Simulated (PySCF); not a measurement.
**Pm(CN)3 relaxed at several levels**

Computed with PySCF 2.14.0, def2-SVP on the ligands, density fitting, scalar-relativistic core potentials, no spin-orbit coupling, vacuum. Each row is relaxed at its own level from the same template. Distances are means of the shortest metal–ligand contacts, charges and spins Mulliken's; removal energies are rigid, with the ligand's formal charge and no counterpoise, so too large; for an anion taken off a cation in vacuum most of it is the attraction of opposite charges, and multiply charged cations can part far more cheaply with an electron moved from ligand to metal. lcecp potentials hold a fixed number of 4f electrons in the core, out of states, spins and gaps.

```tsv
level	basis on the metal	point group	M–CN (Å)	charge on M (e)	dipole (D)	removal of one CN (eV)	strongest infrared band, degenerate modes summed (cm⁻¹)	unstable modes (below −25 cm⁻¹)
PBE0	lcecp-1-SVP with ECP50	D3h	2.412	1.46	0.00	8.64	–	1 (soft)
```

(1) What does the calculation give for PBE, lcecp-1-SVP with ECP50?

Members with unstable modes aren't minima as they stand: saddle points kept by symmetry or, where the modes are soft, flat surfaces and noise. Moved off a saddle point of the template and relaxed again: PBE. One start shape was tried for each, so a minimum needn't be the lowest isomer.

Answers

(1) point group: C3v, M–CN (Å): 2.402, charge on M (e): 1.23, dipole (D): 4.77, removal of one CN (eV): 8.62, strongest infrared band, degenerate modes summed (cm⁻¹): 2164, unstable modes (below −25 cm⁻¹): 0.
```xyz
7

Pm    0.0000    0.0000    0.3689
C     2.3372    0.0000   -0.1861
N     3.5057   -0.0001   -0.3576
C    -1.1686    2.0241   -0.1861
N    -1.7528    3.0360   -0.3576
C    -1.1686   -2.0241   -0.1861
N    -1.7529   -3.0360   -0.3576
```

Time and hardware: 5 timed runs behind this (inputs of 7 atoms) took 1.9 to 71 s of wall time each (median 40 s), on 2 threads of Arm Neoverse V1 or Arm Neoverse V2. The hosts were shared with other jobs, which can slow a run.
